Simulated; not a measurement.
Input (RI-MP2/def2-QZVPPD): A basis named .json is the Basis Set Exchange file of that set.

Input:
```yaml
crystal:
  periodic: [false, false, false]
  atoms:
    - {symbol: Mg, position_ang: [-0.00000000, -0.00000000, -0.69576168]}
    - {symbol: O, position_ang: [0.00000000, 0.00000000, 1.04364252]}
basis:
  gaussian:
    orbitals: def2-QZVPPD.json
    fitting: {mean_field: def2-universal-jkfit, correlation: def2-QZVPPD-RIFIT.json}
total_charge: -1
magnetization: {spin_polarized: true, initial_magnetization: 1}
correlation: {method: mp2, electrons: outside_noble_gas}
```

End of the output:

```
WARN dft: RAYON_NUM_THREADS=1 ignored (pool sized by the plan → 1); use --threads N
Functional definition: HF
integrals: 0.04 GiB planned
189 factors; integrals over basis functions are off by at most 1.6e0 eV
311 factors; integrals over basis functions are off by at most 9.5e-1 eV
mean field: 0.19 GiB planned
mean field evaluation 1: about -7467.0799 eV, gradient 1.6e1 eV
mean field evaluation 2: about -7467.5161 eV, gradient 1.6e1 eV
mean field evaluation 4: about -7468.6586 eV, gradient 1.8e0 eV
mean field evaluation 8: about -7468.8931 eV, gradient 2.6e-1 eV
mean field evaluation 16: about -7469.0894 eV, gradient 2.3e0 eV
mean field evaluation 32: about -7468.9007 eV, gradient 1.9e-6 eV
mean field evaluation 64: about -7469.2258 eV, gradient 9.8e-1 eV
mean field evaluation 96: about -7469.2443 eV, gradient 1.9e0 eV
mean field evaluation 128: about -7469.1796 eV, gradient 6.3e-3 eV
mean field -7469.26419627 eV, -274.4903963637 hartree, gradient 2.7e-6 eV, S^2 1.170634; 18 other end points of the search recorded, 0 dependent functions left out
6 core orbitals not correlated
reference -7469.26419627 eV, -274.4903963637 hartree; 5, 4 occupied and 118, 119 virtual orbitals, 311 factors
second order -6.54417181 eV of doubles, -0.00000000 eV of singles
Total energy: -7475.80836808 eV, -274.7308902420 hartree
```

The determinant is spin-contaminated: <S^2> is 1.17 against 0.75 for a pure state.
